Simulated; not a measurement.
Correlation energies from several functionals, in hartree. Species: Li [He] 2s1; Ti4+ [Ar]; I2+ [Kr] 4d10 5s2 5p3. Method: non-relativistic Kohn-Sham, r2SCAN, spin-polarised, spherical densities, point nucleus; meta-GGA in the generalised Kohn-Sham scheme; computed with a radial shooting solver on a logarithmic mesh with Libxc functionals. Every spin shell is full or empty, so the densities are truly spherical. Functionals are evaluated on that one density, not self-consistently.

PW92: Li -0.15084; Ti4+ -1.5859; I2+ -4.9533
PZ: Li -0.15021; Ti4+ -1.5829; I2+ -4.9500
PBE: Li -0.051271; Ti4+ -0.76653; I2+ -2.7634
LYP: Li -0.053612; Ti4+ -0.81419; I2+ -2.6045
P86: Li -0.052489; Ti4+ -0.87882; I2+ -3.1342
OP (B88): Li -0.062001; Ti4+ -0.79842; I2+ -2.5259
revTPSS: Li -0.052365; Ti4+ -0.78571; I2+ -2.7959
r2SCAN: Li -0.045885; Ti4+ -0.75608; I2+ -2.7729
B95: Li -0.054137; Ti4+ -0.93085; I2+ -3.3837

Time and hardware: 3 timed runs behind this took 0.19 to 0.32 s of wall time each, on one thread (processor not recorded).
